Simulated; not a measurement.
Reaction (ligand exchange at a B–C bond): `C=CB(C)Cl` + HBr → `CB(Cl)Br` + `C=C`

Computed with an electronic-structure code on PBE0-D4/def2-TZVP structures; ΔE is electronic, products minus reactants. CCSD(T)/CBS adds triple-zeta CCSD(T) − MP2 to the extrapolated MP2 energy (def2 sets, frozen cores). This one scheme is used for every species. DFT in def2-TZVPP. B3LYP here is the variant with VWN-RPA as its local correlation; programs differ in this. For Br outer-core shells are correlated without core-valence functions, which leaves a few kJ/mol of doubt a bond. Scalar relativity is left out up to krypton. One conformer a species, not always the lowest.

```json
{"level": "PBE-D4", "ΔE (kJ/mol)": "-54.7", "difference from CCSD(T)/CBS": "1.8"}
{"level": "BLYP-D4", "ΔE (kJ/mol)": "-51.8", "difference from CCSD(T)/CBS": "4.7"}
{"level": "r2SCAN-D4", "ΔE (kJ/mol)": "-55.6", "difference from CCSD(T)/CBS": "0.9"}
{"level": "B3LYP-D4", "ΔE (kJ/mol)": "-52.0", "difference from CCSD(T)/CBS": "4.5"}
{"level": "r2SCANh-D4", "ΔE (kJ/mol)": "-55.5", "difference from CCSD(T)/CBS": "1.0"}
{"level": "BHLYP-D4", "ΔE (kJ/mol)": "-52.6", "difference from CCSD(T)/CBS": "3.9"}
{"level": "ωB97X-V", "ΔE (kJ/mol)": "-54.0", "difference from CCSD(T)/CBS": "2.5"}
{"level": "r2SCAN", "ΔE (kJ/mol)": "-56.4", "difference from CCSD(T)/CBS": "0.1"}
{"level": "PBE0", "ΔE (kJ/mol)": "-55.7", "difference from CCSD(T)/CBS": "0.8"}
{"level": "LC-ωPBE", "ΔE (kJ/mol)": "-55.4", "difference from CCSD(T)/CBS": "1.1"}
{"level": "HF/def2-SVP", "ΔE (kJ/mol)": "-50.7", "difference from CCSD(T)/CBS": "5.8"}
{"level": "MP2/def2-SVP", "ΔE (kJ/mol)": "-56.6", "difference from CCSD(T)/CBS": "-0.1"}
{"level": "CCSD(T)/def2-SVP", "ΔE (kJ/mol)": "-53.5", "difference from CCSD(T)/CBS": "3.0"}
{"level": "HF/def2-TZVPP", "ΔE (kJ/mol)": "-54.4", "difference from CCSD(T)/CBS": "2.1"}
{"level": "MP2/def2-TZVPP", "ΔE (kJ/mol)": "-58.7", "difference from CCSD(T)/CBS": "-2.2"}
{"level": "HF/def2-QZVPP", "ΔE (kJ/mol)": "-53.7", "difference from CCSD(T)/CBS": "2.8"}
{"level": "CCSD(T)/CBS", "ΔE (kJ/mol)": "-56.5", "difference from CCSD(T)/CBS": "0"}
```

Largest T1 diagnostic among the species: 0.011.

Leaving LDA and LC-ωPBE aside and taking each functional with its dispersion term where it has one, the values, not all of them listed here, spread over 6.0 kJ/mol, from PBE-QIDH to CAM-B3LYP-D4. LDA lies +6.4 kJ/mol from PBE without D4.

CCSD(T)/CBS has its own doubt, a few kJ/mol and more with outer-core shells, so smaller differences from it don't rank the levels.

Wall times of runs on species here (2 to 11 atoms): BLYP-D4/def2-TZVPP single point (4 runs), 0.44 to 3.2 s each on 2 to 4 threads; PBE0-D4/def2-TZVPP single point (4 runs), 0.5 to 4.9 s each on 2 to 4 threads; B3LYP-D4/def2-TZVPP single point (4 runs), 0.55 to 7.5 s each on 2 to 4 threads; CCSD(T)/def2-SVP single point (4 runs), 0.35 to 7.5 s each on 2 to 4 threads; CCSD(T)/def2-QZVPP single point (3 runs), 6.5 to 14 s each on 2 threads, plus one NVIDIA H100 GPU for 2 of the runs; PBE0-D4/def2-TZVP vibrational analysis (4 runs), 3.5 s to 3.1 min each on 2 to 4 threads. They ran on AMD EPYC 7R13 or Arm Neoverse V2 (where recorded). Some hosts and some GPUs were shared, so the times are rough. The program was a development build.
